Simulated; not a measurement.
Results of a calculation; reference values are marked as such.
Initial-state core-level shifts of neutral californium when its valence configuration changes from [Rn] 5f10 7s2. Code: a radial shooting solver on a logarithmic mesh with Libxc functionals. Model: Dirac Kohn-Sham, LDA (Slater exchange, Perdew-Wang correlation), spin-unpolarised, spherical densities, finite nucleus; open shells fill j = l - 1/2 first; Fermi nuclear charge, rms radius 5.84 fm (estimated from 0.836 A^(1/3) + 0.57 fm). Shifts are changes of the shell-averaged eigenvalues in eV (positive: less bound); the change of the density at the nucleus, which sets a Mossbauer isomer shift, is in e/bohr^3, on a base of 1.023e+07.

valence                2p       3d       5p      6p  density at nucleus
5f10 6d2           +0.589   +0.571   +0.608  +0.684                -436
5f10 6d1 7s1       +0.429   +0.418   +0.437  +0.478                -227
5f9.5 6d0.5 7s2    -2.374   -2.519   -2.466  -1.392                 +98
5f8 6d2 7s2        -9.856  -10.561  -10.167  -5.159                +420
5f10.5 6d0.5 7s1   +2.442   +2.552   +2.548  +1.704                -295
5f9 6d1 7s1 7p1    -5.941   -6.250   -6.118  -3.829                 -14
5f8 7s2 7p2       -15.032  -15.693  -15.292  -9.979                +656
5f9 7s2 7p1        -7.141   -7.430   -7.310  -4.978                +298
5f10 7s1 7p1       -1.237   -1.226   -1.235  -1.261                -188

Timing: 10 timed runs behind this needed 0.27 to 0.66 s of wall time each (median 0.29 s), on one thread (processor not recorded).
